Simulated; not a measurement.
`Cl[SiH](Cl)C[CH2][GeH3]` + `O=CO` → `O=C[O][GeH3]` + `CC[SiH](Cl)Cl`  (ligand exchange at a Ge–C bond)

Computed with an electronic-structure code on PBE0-D4/def2-TZVP structures; ΔE is electronic, products minus reactants. CBS: MP2 limit from def2 TZ/QZ plus the TZ coupled-cluster correction, frozen cores. This one scheme is used for every species. For Ge outer-core shells are correlated without core-valence functions, which leaves a few kJ/mol of doubt a bond. Scalar relativity is left out up to krypton. Each species was taken in one conformer, which may not be the lowest.

`Cl[SiH](Cl)C[CH2][GeH3]`:

```xyz
14

Cl    1.916   -1.285    2.903
Si    1.183   -1.022    1.008
Cl    0.679   -2.846    0.221
C    -0.326    0.061    1.096
C    -1.146    0.173   -0.190
Ge   -0.220    1.012   -1.708
H     2.282   -0.478    0.184
H    -0.941   -0.336    1.912
H     0.020    1.046    1.432
H    -2.047    0.764   -0.005
H    -1.483   -0.814   -0.516
H    -1.219    1.262   -2.850
H     0.913    0.108   -2.224
H     0.389    2.354   -1.262
```

`O=CO`:

Cartesian coordinates in Å:
```
O -0.762 -1.052 -0.311
C -0.293 -0.121 0.272
O 0.708 0.641 -0.175
H -0.620 0.237 1.258
H 0.967 0.295 -1.043
```

`O=C[O][GeH3]`:

Z-matrix (Å, degrees):
```
Ge
O 1 1.840
H 1 1.528 2 108.6
H 1 1.531 2 100.3 3 118.0
H 1 1.528 2 108.6 3 -124.0
C 2 1.318 1 113.7 3 62.0
O 6 1.203 2 124.7 1 0.0
H 6 1.101 2 111.6 1 -180.0
```

`CC[SiH](Cl)Cl`:

Cartesian coordinates in Å:
```
C 1.066 -0.727 0.695
C -0.095 0.263 0.659
Si -0.923 0.372 -0.997
Cl -2.468 1.716 -0.917
Cl 0.424 0.994 -2.412
H 1.854 -0.441 -0.005
H 1.508 -0.776 1.692
H 0.742 -1.737 0.430
H 0.237 1.270 0.933
H -0.870 -0.014 1.383
H -1.475 -0.919 -1.461
```

```csv
species,CCSD(T)/CBS(def2) energy (Eh)
`Cl[SiH](Cl)C[CH2][GeH3]`,-3365.77660
`O=CO`,-189.60296
`O=C[O][GeH3]`,-2266.92775
`CC[SiH](Cl)Cl`,-1288.47184
```

Task: Work out ΔE.

Result: ΔE = (-2266.92775) + (-1288.47184) − (-3365.77660) − (-189.60296) = -0.02003 Eh = -12.6 kcal/mol.

Largest T1 diagnostic among the species: 0.016.

At CCSD(T), def2-SVP lies −1.5 kcal/mol from the extrapolated value and def2-TZVPP −0.6 kcal/mol. In def2-TZVPP, CCSD(T) changes the Hartree–Fock value by +5.1 kcal/mol (the triples alone add +0.3 kcal/mol) and MP2 changes it by +5.4 kcal/mol. The D4 term adds +1.8 kcal/mol with B3LYP and +1.1 kcal/mol with PBE0; it sums over pairs of atoms, weighted by their polarisabilities, and B3LYP, whose exchange is more repulsive, gets the larger term.

B3LYP here is the variant with VWN-RPA as its local correlation; programs differ in this.

Wall times of runs on species here (5 to 14 atoms): PBE0-D4/def2-TZVPP single point (4 runs), 1.6 to 13 s each on 2 to 3 threads, plus one NVIDIA H100 GPU for one of the runs; CCSD(T)/def2-SVP single point (4 runs), 1.2 to 17 s each on 2 to 3 threads, plus one NVIDIA H100 GPU for one of the runs; CCSD(T)/def2-TZVPP single point (4 runs), 11 to 33 s each on 2 to 3 threads, plus one NVIDIA H100 GPU for 2 of the runs; PBE0-D4/def2-TZVP relaxation (4 runs), 11 s to 1.9 min each on 2 to 3 threads, plus one NVIDIA H100 GPU for one of the runs; PBE0-D4/def2-TZVP vibrational analysis (3 runs), 51 to 91 s each on 2 to 3 threads, plus one NVIDIA H100 GPU for one of the runs. They ran on AMD EPYC or Intel Xeon 6975P-C (where recorded). Some hosts and some GPUs were shared, so the times are rough. The program was a development build.
